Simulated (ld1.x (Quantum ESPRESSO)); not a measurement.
**Ranking TM semilocal potentials for radon**

All share these settings but for the change named:

| Property | Result |
| --- | --- |
| Element | radon |
| Generator | ld1.x (Quantum ESPRESSO) 7.5 |
| Type | norm-conserving Troullier–Martins (semilocal form) |
| Functional | LDA (PZ) |
| Relativity | scalar-relativistic |
| Frozen core | [Xe] 4f14 |
| Valence charge | 18 |
| Reference configuration | 5d10 6s2 6p6 |
| Partial waves | 6s (bound): rc 1.50 bohr; 5d (bound): rc 1.55 bohr; 6p (bound): rc 1.95 bohr |
| Local potential | the p channel |
| Core correction | none |

Test errors are all-electron minus pseudo excitation energies from the reference, over 5d10 6s2 6p5; 5d10 6s2 6p4; 5d10 6s2 6p3; 5d10 6s1 6p6; 5d10 6s2 6p5.5; 5d9 6s2 6p6; 5d10 6s2 6p2. None of these files shows a bound ghost.

The base gives 103.7 meV.

Of 9 variants that were run, those that failed, showed a ghost or another fault, or gave nearly equal values are left out.

Rank these variants by their largest absolute test error, smallest first.
A. all radii scaled by about 1.40 (s 2.10, p 2.72, d 2.16 bohr)
B. all radii scaled by about 0.88 (s 1.32, p 1.72, d 1.36 bohr)
C. all radii scaled by about 1.33 (s 2.00, p 2.60, d 2.06 bohr)
D. all radii scaled by about 1.26 (s 1.90, p 2.46, d 1.96 bohr)
E. all radii scaled by about 1.17 (s 1.76, p 2.28, d 1.82 bohr)

C (22.9 meV), D (60.3 meV), A (87.5 meV), E (121.3 meV), B (145.5 meV).

Cost: 6 timed runs behind this took 2 to 2.1 s of wall time each (median 2 s), on one thread (processor not recorded).
